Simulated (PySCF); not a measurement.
**Assigning NMR signals**

Cartesian coordinates in Å; atom numbers follow the order of the lines, from 1:
```xyz
22

In   -0.455    0.037   -1.160
S    -0.504    0.019    1.642
C     0.676    1.333    2.010
C     0.504   -1.443    1.957
H     1.587    1.218    1.406
H     0.922    1.341    3.082
H     0.186    2.280    1.745
H     1.417   -1.427    1.346
H     0.759   -1.514    3.025
H    -0.104   -2.313    1.671
C     1.728    0.067   -1.349
H     1.999   -0.012   -2.415
H     2.201   -0.784   -0.834
H     2.170    1.000   -0.967
C    -1.540    1.921   -1.350
H    -1.945    2.038   -2.368
H    -0.884    2.782   -1.149
H    -2.388    1.954   -0.649
C    -1.481   -1.879   -1.367
H    -1.913   -1.975   -2.376
H    -2.307   -1.962   -0.643
H    -0.793   -2.725   -1.215
```

How the numbers were obtained: KT2/pcSseg-1 (def2-TZVP on In) with gauge-including orbitals, geometry from PBE0-D3(BJ)/def2-SVP, in PySCF (in vacuum, one averaged value for each set of equivalent atoms, single conformer, scalar relativity only through the core potential).

Shifts are taken against calculated references (same method and geometry level): TMS for ¹³C (σ = 183.22 ppm), ¹H (σ = 31.18 ppm).

Task: Assign these signals to the numbered atoms. ¹³C{¹H} NMR (computed): δ 22.2 (CH3), -10.2 (CH3).

Result: 
22.2 → C3/C4, carbon bonded to S, 3 H
-10.2 → C11/C15/C19, carbon bonded to In, 3 H

Task: Assign these signals to the numbered atoms. ¹H NMR (600 MHz, computed): δ 2.05 (s, 6H), -0.28 (s, 9H).

Result: 
```tsv
δ (ppm)	atoms	environment	reason
2.05	H5/H6/H7/H8/H9/H10	hydrogen on a carbon bonded to S	–
-0.28	H12/H13/H14/H16/H17/H18/H20/H21/H22	hydrogen on a carbon bonded to In	–
```

In is described by an effective core potential, so it has no shielding of its own here; spin–orbit effects on the atoms bonded to it, which can be large, are absent, and the values of these neighbours are rough. Shifts are as computed, not scaled to solution data. Of 1211 compounds with measured shifts, 218 miss one by over three times the rms of a fit or turn the order of signals round; such compounds aren't used in these exercises. No couplings were computed; multiplicities are counted from neighbouring protons, with m where these are inequivalent, close in shift, in a saturated or five-membered ring or joined by F or P, and br s for small geminal =CH2 splittings.

Run time: the KT2/pcSseg-1 In:def2-TZVP NMR shielding run behind this (22 atoms in its input) took 1.8 min of wall time on one thread of Intel Xeon Platinum 8259CL, with a peak memory of 1.3 GiB. The host was shared, so the time is rough.
